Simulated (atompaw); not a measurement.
## Building the PAW (atompaw) potential for francium (Fr) (LDA (PW92), scalar-relativistic).

atompaw 4.2.0.5 input, output lines left out:

```
Fr 87
LDA-PW scalarrelativistic loggrid 2001 logderivrange -2 5 176
7 7 6 4 0 0
7 0 1
7 1 0
6 2 0
0 0 0
c
c
c
c
c
c
v
c
c
c
c
c
v
c
c
c
v
c
2
3.00 2.30 2.35 2.00
y
4.9
n
y
0.75
n
y
3.9
n
custom rrkj vanderbiltortho sinc
3 0 ultrasoft
3.00
3.00
3.00
3.00
3.00
3.00
```

All-electron outer shells of the reference configuration (LDA (PW92), scalar-relativistic, ld1.x):

| shell | level (eV) | outermost node (bohr) | outermost maximum (bohr) |
| --- | --- | --- | --- |
| 6s | -28.70 | 0.88 | 1.58 |
| 6p | -12.34 | 1.01 | 1.93 |
| 7s | -2.33 | 2.12 | 4.52 |
| 7p | -0.65 | 2.80 | 6.83 |
| 6d | -0.31 | 1.29 | 4.36 |

What the tests gave:

```
Cutoffs needed                                           : 8 Ry and 10 Ry (the cutoffs (Ry, on a coarse ladder) from which the occupation-weighted sum of valence levels, in a spherical-Bessel basis at the reference potential, stays within 10 and 1 mRy of its value at 400 Ry)
Ghost test                                               : ghost states, extra bound levels that the all-electron valence spectrum of the same l lacks: s at -37.0 eV, p at -12.3 eV; a true bound ghost makes a file unfit for plane-wave use (spherical-Bessel basis up to 400 Ry, 20 bohr box)
Lowest eigenvalue of the overlap operator                : 0.08 (s channel)
Overlap eigenvalues printed by atompaw (projector basis) : 0.00769, 0.0422, 1.21, 4.63, 22.5, 2.71e+03
Share of each valence orbital outside the PAW sphere     : 7s 93 %, 7p 98 %, 6d 89 %
```

Generation and tests took about 58 s on one core of a shared server CPU.
